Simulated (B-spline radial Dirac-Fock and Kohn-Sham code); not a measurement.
# Db: photoemission with He II (40.81 eV) photons

System: the free dubnium atom, configuration [Rn] 5f14 6d3 7s2 (predicted ground configuration).

Input of the calculation (task.json; shells as n, l, electrons):

```json
{"items": [{
  "Z": 105,
  "q": 0,
  "cfg": [[1, 0, 2], [2, 0, 2], [2, 1, 6], [3, 0, 2], [3, 1, 6], [3, 2, 10], [4, 0, 2], [4, 1, 6], [4, 2, 10], [4, 3, 14], [5, 0, 2], [5, 1, 6], [5, 2, 10], [5, 3, 14], [6, 0, 2], [6, 1, 6], [6, 2, 3], [7, 0, 2]],
  "A": 268,
  "rrms": 5.9599,
  "do": ["binding", "quiet", "photo", "scan"],
  "hv": [21.22, 40.81, 60, 80, 100, 150, 200, 300, 400, 600, 800, 1000, 1253.6, 1486.9, 2000, 2984.4, 4000, 5414.7, 6000, 8047.8, 9251.7, 12000, 15000, 17479.3, 22162.9, 30000, 40000, 59318.2, 80000, 100000, 150000, 200000]
}]}
```

Command: `python xray_run.py task.json out`

These are calculated numbers from a radial atomic solver; the model is a relativistic central-field model (Hartree-Slater potential of the initial state, Latter tail, multipole expansion of the photon field, Dirac-Fock thresholds). The asymmetry parameter β is from the dipole term alone. Kinetic energies are from the vacuum level. Open shells are spread statistically over j, without multiplet splitting.

```tsv
subshell	electrons	binding (eV)	kinetic (eV)	σ (kb)	β
5f5/2	6	29.64	11.17	834	1.34
5f7/2	8	26.39	14.42	1390	1.49
6p3/2	4	37.31	3.50	?	?
6d3/2	1.2	5.90	34.91	1550	0.76
6d5/2	1.8	5.11	35.70	1830	1.04
7s	2	7.58	33.23	143	-0.40
```

Q: What are σ and β for 6p3/2?

A: σ = 6550 kb, the largest of all subshells and 53 % of the total, and β = 1.38.

At such low photon energies correlation between channels can change these cross sections by tens of per cent.
